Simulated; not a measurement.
U24+, 68 electrons, occupied as [Xe] 4f14 (the NIST ground configuration). Method: non-relativistic Kohn-Sham, LDA (Slater exchange, Perdew-Wang correlation), spin-unpolarised, spherical densities, point nucleus; relativity is left out, which matters for an element this heavy; computed with a radial shooting solver on a logarithmic mesh with Libxc functionals.

Normalised radial functions P(r) = r R(r), r in bohr:

```
   r/bohr * 4f, o 6s (the largest magnitude, 1.8, reaches the edge; | marks zero, & curves that meet)
 0.001267                             *o
 0.001921                             *o
 0.002911                             * o
 0.004413                             * o
 0.006744                             *  o
  0.01022                             *  o
   0.0155                             * o
  0.02368                            o*
   0.0359                         o   *
  0.05441                         o   | *
  0.08249                             |o   *
    0.126                             |     o     *
   0.1911                            o|                     *
   0.2896                     o       |                          *
   0.4426                             |    o              *
   0.6709                             |      * o
    1.017               o             |*
    1.542                 o           *
    2.356                            o*
    3.571                             &
```

4f: eigenvalue -966.68 eV, 0 radial nodes, <r> = 0.342 bohr, 90 % of the charge inside 0.525 bohr. 6s (empty): eigenvalue -427.77 eV, 5 radial nodes at r = 0.0208, 0.0769, 0.188, 0.398, 0.798 bohr, <r> = 1.18 bohr, 90 % of the charge inside 1.62 bohr.

Cost: the run behind this needed 0.13 s of wall time on one thread (processor not recorded).
